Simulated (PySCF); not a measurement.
Ionisation energies (eV) were calculated with PySCF 2.14 by PBE, LDA, UHF, in another order, as differences of total energies without spin-orbit coupling. The measured values are between term centres (NIST).

```tsv
species	measured	A	B	C
Cl⁺ (cc-pV(D+d)Z, non-relativistic)	23.771	23.977	22.562	23.841
Tc (cc-pVDZ-PP with ECP28MDF, ECP)	7.119	7.378	5.583	6.945
Sm (cc-pVDZ-X2C, spin-free X2C)	5.626	5.824	4.591	5.618
Eu (cc-pVDZ-X2C, spin-free X2C)	5.670	5.874	4.635	5.666
Gd (cc-pVDZ-X2C, spin-free X2C)	6.163	6.351	4.943	6.130
Yb (cc-pVDZ-X2C, spin-free X2C)	6.254	6.628	5.140	6.415
Lu (cc-pVDZ-X2C, spin-free X2C)	5.278	5.708	4.471	5.602
Am (cc-pVDZ-X2C, spin-free X2C)	5.974	6.112	4.786	5.826
```

Question: Which column is which method?

Answer: A is LDA (mean error 0.25 eV); B is UHF (mean error -1.14 eV); C is PBE (mean error 0.02 eV). LDA overbinds the outer electron and comes out highest. Hartree-Fock lacks the correlation of the electron removed and comes out lowest. PBE, with gradient corrections, lies close to experiment on average, with errors of both signs.
